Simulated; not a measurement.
Reactions of `BOB[SiH3]`.

Computed with an electronic-structure code on PBE0-D4/def2-TZVP structures; ΔE is electronic, products minus reactants. CBS: MP2 limit from def2 TZ/QZ plus the TZ coupled-cluster correction, frozen cores. This one scheme is used for every species. For Ge, Se outer-core shells are correlated without core-valence functions, which leaves a few kJ/mol of doubt a bond. Scalar relativity is left out up to krypton. One conformer a species, not always the lowest.

| reaction | HF/CBS(def2) (kJ/mol) |
| --- | --- |
| `BOB[SiH3]` + CH₃OH → `COB[SiH3]` + `BO` | -31 |
| `BOB[SiH3]` + `C[SeH]` → `C[Se]B[SiH3]` + `BO` | 30 |
| `BOB[SiH3]` + `NC(=O)S` → `BNC(=O)S` + `OB[SiH3]` | 0 |
| `BOB[SiH3]` + `C=C[NH][GeH3]` → `B[N]([GeH3])C=C` + `OB[SiH3]` | -7 |
| `BOB[SiH3]` + `O[SiH]` → `[SiH]O[SiH3]` + `BOB` | -147 |
| `BOB[SiH3]` + `CCNC` → `BN(C)CC` + `OB[SiH3]` | -13 |
| `BOB[SiH3]` + `O[Si]S` → `[SiH3]O[Si]S` + `BOB` | -151 |

**Question.** Give the CCSD(T)/CBS values in the same order. (Estimate.)

**Answer.** The calculation gave: -46, -12, -20, -43, -118, -49, -125 kJ/mol.

Largest T1 diagnostic: 0.016, for `BNC(=O)S`.

Wall-clock times of runs on species here: PBE0-D4/def2-TZVP vibrational analysis (17 runs), 6 s to 17 min each. They ran on 2 to 4 threads of various AMD EPYC, Arm Neoverse and Intel Xeon processors (where recorded). Some shared hosts; development build.
